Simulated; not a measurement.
Computed with an electronic-structure code on PBE0-D4/def2-TZVP structures; ΔE is electronic, products minus reactants. CCSD(T)/CBS is the MP2 limit (def2-TZVPP, def2-QZVPP) plus CCSD(T) − MP2 in def2-TZVPP, frozen cores. DFT in def2-TZVPP. One conformer a species, not always the lowest.

Consider the ligand exchange at the Si–C bond: `F[SiH2]C[SiH2]Cl` + CH₃NH₂ → `CN[SiH2]F` + `C[SiH2]Cl`.

| level | ΔE (kJ/mol) |
| --- | --- |
| r2SCANh | -66.8 |
| HF/def2-QZVPP | -74.5 |

(1) What does CCSD(T)/CBS give? (Best estimate.)

Largest T1 diagnostic among the species: 0.011.

## Answers

(1) The calculation gave: -65.7 kJ/mol. The listed levels differ from it by -1.1, -8.8 kJ/mol.

In def2-TZVPP, CCSD(T) changes the Hartree–Fock value by +8.4 kJ/mol (the triples alone add +1.1 kJ/mol) and MP2 changes it by +6.7 kJ/mol. Leaving LDA and LC-ωPBE aside and taking each functional with its dispersion term where it has one, the values, not all of them listed here, spread over 10.3 kJ/mol, from CAM-B3LYP-D4 to revPBE-D4. LDA lies −5.1 kJ/mol from PBE without D4.

CCSD(T)/CBS has its own doubt, a few kJ/mol and more with outer-core shells, so smaller differences from it don't rank the levels.

Wall times of runs on species here (7 to 11 atoms): revPBE-D4/def2-TZVPP single point (4 runs), 0.85 to 2.6 s each; PBE0-D4/def2-TZVP vibrational analysis (4 runs), 25 s to 3.2 min each. They ran on 2 to 4 threads of AMD EPYC 7R13 or Arm Neoverse V2 (where recorded). Some hosts were shared, so the times are rough. The program was a development build.
